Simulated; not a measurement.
Worked example: C3H5F + C2H9NSi → C3H7N + C2H7FSi

Species: C3H5F (allyl fluoride) `C=CCF`, singlet; C2H9NSi `CC[SiH2]N`, singlet; C3H7N (allylamine) `C=CCN`, singlet; C2H7FSi `CC[SiH2]F`, singlet. The partners trade F for NH2: C–F and Si–NH2 bonds give way to C–NH2 and Si–F.

Shapes, held fixed at every level: PBE0-D4/def2-TZVP. Flexible molecules stand in one conformer, not always the lowest. Programs: an electronic-structure code. Electronic energies: no zero-point or thermal term.

At CCSD(T)/CBS estimate; 1 Eh = 2625.50 kJ/mol:

| species | energy (Eh) |
| --- | --- |
| C3H5F | -216.924395 |
| C2H9NSi | -425.338987 |
| C3H7N | -173.039814 |
| C2H7FSi | -469.260029 |

Task: Work out ΔE of the reaction at this level.

Result: 
1. Products less reactants: (-173.039814) + (-469.260029) − [(-216.924395) + (-425.338987)] = -0.036461 Eh = -95.7 kJ/mol.

Other levels give -98.7 (MP2/def2-TZVPP) to -85.3 kJ/mol (PBE-D4/def2-TZVPP). No measured value is set beside it here. The CBS estimate extrapolates MP2 from def2-TZVPP and def2-QZVPP and adds CCSD(T) − MP2 in the triple-zeta set, cores frozen.

Run times: 28 of the runs behind this (inputs of 9 to 13 atoms) took 1.5 s to 2.2 min of wall time each (median 4.8 s), on 1 to 4 threads of various AMD EPYC and Arm Neoverse processors (where recorded), plus one NVIDIA H100 GPU for 2 of the runs. Some hosts and some GPUs were shared with other jobs. The program was a development build.
